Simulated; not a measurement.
Reactions of BrFH4O2Si2, SMILES `O[Si](F)(Br)O[SiH3]`.

Isolated molecules relaxed with PBE0-D4/def2-TZVP; ΔE leaves out vibrations. CBS: MP2 limit from def2 TZ/QZ plus the TZ coupled-cluster correction, frozen cores. This one scheme is used for every species, atoms too. DFT in def2-TZVPP. Open shells (•) are unrestricted, without spin–orbit coupling. Spin–orbit coupling would lower the free atoms: a little for F, O, Si; clearly for Br. For Br outer-core shells are correlated without core-valence functions, so the limit isn't a true one: a few kJ/mol of doubt a bond, and 10 to 20 or more in all where bonds break to atoms. Scalar relativity is left out up to krypton. Each species was taken in one conformer, which may not be the lowest.

```json
{"reaction": "`O[Si](F)(Br)O[SiH3]` + `O[SiH3]` → `O[Si](F)(O[SiH3])O[SiH3]` + HBr", "HF/CBS(def2) (kcal/mol)": "-15.5", "PBE-D4 (kcal/mol)": "-7.5", "CCSD/CBS(def2) (kcal/mol)": "-11.2", "B2PLYP (kcal/mol)": "-11.1", "CCSD(T)/CBS(def2) (kcal/mol)": "-10.5"}
{"reaction": "`O[Si](F)(Br)O[SiH3]` + H₂O → `O[Si](O)(F)O[SiH3]` + HBr", "HF/CBS(def2) (kcal/mol)": "-10.0", "PBE-D4 (kcal/mol)": "-3.9", "CCSD/CBS(def2) (kcal/mol)": "-5.8", "B2PLYP (kcal/mol)": "-7.3", "CCSD(T)/CBS(def2) (kcal/mol)": "-5.2"}
{"reaction": "`O[Si](F)(Br)O[SiH3]` + CH₄ → `C[Si](O)(Br)O[SiH3]` + H–F", "HF/CBS(def2) (kcal/mol)": "39.8", "PBE-D4 (kcal/mol)": "30.4", "CCSD/CBS(def2) (kcal/mol)": "33.3", "B2PLYP (kcal/mol)": "35.0", "CCSD(T)/CBS(def2) (kcal/mol)": "32.5"}
{"reaction": "`O[Si](F)(Br)O[SiH3]` → Br• + `O[Si](F)O[SiH3]`•", "HF/CBS(def2) (kcal/mol)": "77.8", "PBE-D4 (kcal/mol)": "101.9", "CCSD/CBS(def2) (kcal/mol)": "105.5", "B2PLYP (kcal/mol)": "100.4", "CCSD(T)/CBS(def2) (kcal/mol)": "107.7"}
{"reaction": "`O[Si](F)(Br)O[SiH3]` + H₂ → `O[SiH](Br)O[SiH3]` + H–F", "HF/CBS(def2) (kcal/mol)": "31.3", "PBE-D4 (kcal/mol)": "28.5", "CCSD/CBS(def2) (kcal/mol)": "29.9", "B2PLYP (kcal/mol)": "30.5", "CCSD(T)/CBS(def2) (kcal/mol)": "30.0"}
{"reaction": "`O[Si](F)(Br)O[SiH3]` → `OF` + `[SiH3]O[Si]Br`", "HF/CBS(def2) (kcal/mol)": "207.2", "PBE-D4 (kcal/mol)": "180.3", "CCSD/CBS(def2) (kcal/mol)": "200.2", "B2PLYP (kcal/mol)": "192.9", "CCSD(T)/CBS(def2) (kcal/mol)": "197.7"}
{"reaction": "`O[Si](F)(Br)O[SiH3]` + HCl → `O[Si](F)(Cl)O[SiH3]` + HBr", "HF/CBS(def2) (kcal/mol)": "-3.0", "PBE-D4 (kcal/mol)": "-1.7", "CCSD/CBS(def2) (kcal/mol)": "-1.6", "B2PLYP (kcal/mol)": "-2.4", "CCSD(T)/CBS(def2) (kcal/mol)": "-1.5"}
{"reaction": "`O[Si](F)(Br)O[SiH3]` → `FBr` + `O[Si]O[SiH3]`", "HF/CBS(def2) (kcal/mol)": "157.7", "PBE-D4 (kcal/mol)": "141.2", "CCSD/CBS(def2) (kcal/mol)": "155.0", "B2PLYP (kcal/mol)": "147.9", "CCSD(T)/CBS(def2) (kcal/mol)": "153.6"}
{"reaction": "`O[Si](F)(Br)O[SiH3]` → Br• + F• + 4 H• + 2 O• + 2 Si•", "HF/CBS(def2) (kcal/mol)": "671.3", "PBE-D4 (kcal/mol)": "908.1", "CCSD/CBS(def2) (kcal/mol)": "902.8", "B2PLYP (kcal/mol)": "895.1", "CCSD(T)/CBS(def2) (kcal/mol)": "915.9"}
{"reaction": "`O[Si](F)(Br)O[SiH3]` + HCl → `O[Si](F)(Cl)Br` + `O[SiH3]`", "HF/CBS(def2) (kcal/mol)": "12.3", "PBE-D4 (kcal/mol)": "5.7", "CCSD/CBS(def2) (kcal/mol)": "9.7", "B2PLYP (kcal/mol)": "8.7", "CCSD(T)/CBS(def2) (kcal/mol)": "9.1"}
```

Largest T1 diagnostic: 0.014, for `O[Si]O[SiH3]`.

Wall-clock times of runs on species here (2 to 14 atoms): PBE0-D4/def2-TZVPP single point (19 runs), 0.05 to 14 s each on 2 to 4 threads, plus one NVIDIA H100 GPU for 4 of the runs; PBE-D4/def2-TZVPP single point (19 runs), 0.1 to 17 s each on 2 to 4 threads, plus one NVIDIA H100 GPU for 4 of the runs; CCSD(T)/def2-TZVPP single point (19 runs), 0.1 s to 6.6 min each on 2 to 4 threads, plus one NVIDIA H100 GPU for 6 of the runs; PBE0-D4/def2-TZVP vibrational analysis (14 runs), 0.15 s to 3.5 min each on 2 to 4 threads; PBE0-D4/def2-TZVP relaxation (19 runs), 0.15 s to 6.1 min each on 2 to 4 threads, plus one NVIDIA H100 GPU for 5 of the runs. They ran on various AMD EPYC and Arm Neoverse processors (where recorded). Some hosts and some GPUs were shared, and the program was a development build.
